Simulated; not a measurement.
All-electron atom: the actinium ion Ac49+ in [Kr] 4d4 (the NIST ground configuration). Method: scalar-relativistic Kohn-Sham, LDA (Slater exchange, VWN5 correlation), spin-polarised, spherical densities, finite nucleus; open shells are filled with parallel spins first (spin-orbit coupling, left out, can overturn this in heavy ions); Fermi nuclear charge, rms radius 5.6697 fm; computed with a radial shooting solver on a logarithmic mesh with Libxc functionals.

Normalised radial functions P(r) = r R(r), r in bohr:

r	4d down	5s up
0.001208	0.0001	0.2162
0.001547	0.0002	0.2514
0.001999	0.0004	0.2901
0.002582	0.0007	0.3292
0.003309	0.0014	0.3640
0.004274	0.0028	0.3913
0.005521	0.0054	0.4019
0.007075	0.0104	0.3858
0.00914	0.0201	0.3295
0.01171	0.0376	0.2249
0.01513	0.0705	0.0587
0.01954	0.1289	-0.1587
0.02504	0.2241	-0.3850
0.03235	0.3792	-0.5649
0.04179	0.6042	-0.5886
0.05355	0.8786	-0.3735
0.06917	1.1588	0.0952
0.08864	1.2977	0.6122
0.1145	1.1114	0.8396
0.1479	0.4411	0.4172
0.1895	-0.5890	-0.4870
0.2448	-1.6147	-1.1320
0.3138	-2.0212	-0.6471
0.4053	-1.6264	0.7753
0.5236	-0.8346	1.7129
0.6709	-0.2655	1.3729
0.8667	-0.0430	0.5329
1.119	-0.0031	0.0949
1.435	-0.0001	0.0074

4d down (empty): eigenvalue -2696.5 eV, 1 radial node at r = 0.166 bohr, <r> = 0.323 bohr, 90 % of the charge inside 0.470 bohr. 5s up (empty): eigenvalue -1902.2 eV, 4 radial nodes at r = 0.0163, 0.0661, 0.167, 0.355 bohr, <r> = 0.534 bohr, 90 % of the charge inside 0.740 bohr.

Cost: the calculation behind this took 0.16 s (wall time) on one thread (processor not recorded).
